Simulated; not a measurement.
Values are calculated unless marked as measured or tabulated.
Polarisability of the protactinium ion Pa+, [Rn] 5f2 7s2, at imaginary frequency. Code: a radial shooting solver on a logarithmic mesh with Libxc functionals. Model: non-relativistic Kohn-Sham, LB94 model potential, spin-polarised, spherical densities, point nucleus; open shells are filled with parallel spins first (spin-orbit coupling, left out, can overturn this in heavy ions); relativity is left out, which matters for an element this heavy. Response by self-consistent Sternheimer equations with the Hartree and adiabatic LDA kernel.

w (hartree),alpha1(iw) (bohr^3)
0.00266,115.0
0.0143,113.9
0.0360,108.4
0.0697,93.83
0.118,70.84
0.186,47.37
0.280,30.00
0.413,19.12
0.605,12.43
0.892,8.006
1.35,4.863
2.12,2.681
3.59,1.287
6.94,0.4781
17.5,0.1092

Static values: alpha1 = 115.0 bohr^3 (17.04 angstrom^3; uncoupled 226.8). C6 = 1613, triple-dipole C9 = 130400 atomic units. One-pole (London) frequency 4 C6 / (3 alpha1^2) = 0.163 hartree, against 0.435 for minus the highest occupied eigenvalue.

The calculation behind this took 2.5 s of wall time on one thread (processor not recorded).
